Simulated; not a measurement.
Q: Successive ionisation energies (eV) of one element, from differences of total energies of ions in their ground configurations, starting at charge 66: 7492.1, 8229.4, 8372.5, 8513.1, 8699.1, 8845.0, 8988.4, 9868.6, 10028.5, 21961, 22350, 22733, 23249, 23649, 24042, 26809, 27213, 108375, 110088. All-electron calculation, scalar-relativistic Kohn-Sham, PBE, spin-polarised, spherical densities, finite nucleus; open shells are filled with parallel spins first (spin-orbit coupling, left out, can overturn this in heavy ions); Fermi nuclear charge, rms radius 5.5391 fm. Program: a radial shooting solver on a logarithmic mesh with Libxc functionals. Which element is it?

A: Astatine (Z = 85). The first species listed is At66+ in [Ar] 3d1, the last At84+ in 1s1.

Timing: 19 timed runs behind this needed 0.05 to 0.18 s of wall time each (median 0.12 s), on one thread (processor not recorded).
